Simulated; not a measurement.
Results of a calculation; reference values are marked as such.
Species: Ac4+. Configuration: [Hg] 6p5 (the NIST ground configuration).

Level of theory: scalar-relativistic Kohn-Sham, exchange-only PBE, spin-polarised, spherical densities, point nucleus; open shells are filled with parallel spins first (spin-orbit coupling, left out, can overturn this in heavy ions) (a radial shooting solver on a logarithmic mesh with Libxc functionals).

Energy parts (hartree):
part                   energy
total             -25695.5478
kinetic            29864.2724
electron-nucleus  -64642.9353
Hartree             9521.4549
exchange            -438.3398

Orbitals (lengths in bohr, moments of r in powers of bohr; <r^-3> diverges for s and p1/2):
\begin{tabular}{lrrrr}
orbital & occ. & eigenvalue (hartree) & <r> & <r^-3> \\ \hline
1s up & 1 & -3938.081 & 0.01431 & - \\
1s down & 1 & -3938.080 & 0.01431 & - \\
2s up & 1 & -728.0185 & 0.06016 & - \\
2s down & 1 & -728.0178 & 0.06016 & - \\
2p up & 3 & -611.2384 & 0.05562 & 41340 \\
2p down & 3 & -611.2374 & 0.05562 & 41340 \\
3s up & 1 & -182.4730 & 0.1552 & - \\
3s down & 1 & -182.4721 & 0.1552 & - \\
3p up & 3 & -149.7869 & 0.1588 & 9898 \\
3p down & 3 & -149.7859 & 0.1588 & 9898 \\
3d up & 5 & -120.0619 & 0.1442 & 1131 \\
3d down & 5 & -120.0610 & 0.1442 & 1131 \\
4s up & 1 & -46.26647 & 0.3376 & - \\
4s down & 1 & -46.26500 & 0.3376 & - \\
4p up & 3 & -35.58137 & 0.3625 & 2553 \\
4p down & 3 & -35.57982 & 0.3625 & 2553 \\
4d up & 5 & -24.36311 & 0.3774 & 263.8 \\
4d down & 5 & -24.36138 & 0.3773 & 263.8 \\
4f up & 7 & -12.29300 & 0.3787 & 57.69 \\
4f down & 7 & -12.29115 & 0.3787 & 57.69 \\
5s up & 1 & -10.89468 & 0.7136 & - \\
5s down & 1 & -10.89063 & 0.7136 & - \\
5p up & 3 & -7.66996 & 0.8043 & 572.7 \\
5p down & 3 & -7.66593 & 0.8040 & 572.8 \\
5d up & 5 & -4.17526 & 0.9591 & 46.71 \\
5d down & 5 & -4.16819 & 0.9573 & 46.85 \\
6s up & 1 & -2.69320 & 1.571 & - \\
6s down & 1 & -2.66157 & 1.567 & - \\
6p up & 3 & -1.90001 & 1.879 & 99.71 \\
6p down & 2 & -1.86467 & 1.883 & 99.81 \\
5f up & 0 & -1.16731 & 1.597 & 3.920 \\
5f down & 0 & -1.14320 & 1.590 & 4.003 \\
7s up & 0 & -1.03627 & 3.265 & - \\
7s down & 0 & -1.02309 & 3.285 & - \\
\end{tabular}

The highest occupied level is 6p down at -50.740 eV. Summed over all electrons, <r^2> = 46.80 bohr^2, which gives a Langevin (diamagnetic) susceptibility term of -37.1 x 10^-6 cm^3/mol. The density falls to 0.001 e/bohr^3 at r = 3.56 bohr.

Run time: the run behind this took 0.46 s of wall time on one thread of Arm Neoverse N1. The host was shared, so the time is rough.
